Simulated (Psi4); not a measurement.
Psi4 was given this input:
```
memory 2 GB

molecule {
-1 2
  O     0.00700000    0.37900000   -0.00000000
  H    -0.77590000   -0.17530000   -0.00000000
  H     0.76890000   -0.20370000    0.00000000
}

set basis 6-31g*
set reference uks

energy('blyp')
print_variables()
```

What does this run give for the <S^2>, total energy, number of basis functions?


| Property | Value |
|---|---|
| <S^2> | 0.751 |
| total energy | -76.2174 Eh |
| number of basis functions | 19 |

A gas-phase anion may not be bound at this level; its values then depend on the basis.

These values belong to the state on which the SCF converged, which isn't shown to be the lowest.
